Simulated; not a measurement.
Problem. These are the eigenvalues of the occupied orbitals of an atom or ion with whole-number occupations (hartree). All-electron calculation, scalar-relativistic Kohn-Sham, r2SCAN, spin-unpolarised, spherical densities, finite nucleus; meta-GGA in the generalised Kohn-Sham scheme; Fermi nuclear charge, rms radius of each element as measured or else 0.836 A^(1/3) + 0.57 fm. Program: a radial shooting solver on a logarithmic mesh with Libxc functionals.

| orbital | eigenvalue |
|---|---|
| 1s | -3727.425 |
| 2s | -683.1525 |
| 2p | -577.5905 |
| 3s | -169.0158 |
| 3p | -139.1468 |
| 3d | -110.8755 |
| 4s | -41.19066 |
| 4p | -31.37562 |
| 4d | -20.67167 |
| 4f | -9.07334 |
| 5s | -8.29141 |
| 5p | -5.39757 |
| 5d | -2.17123 |
| 6s | -1.08074 |
| 6p | -0.47097 |
| 7s | -0.07787 |

Which element is it, and in what charge state? The configuration may be excited.

Solution. Z = 87, francium, charge 0: Fr in [Rn] 7s1. The list shows which subshells hold electrons but not how many an open one holds; the 1s level, -3727.4 hartree, gives Z - s = 86.3 by -(Z - s)^2/2, which with screening and relativity narrows Z to a few neighbours, and the depths of the outer levels then fix element, charge and occupations together.

The run behind this took 0.21 s of wall time on one thread (processor not recorded).
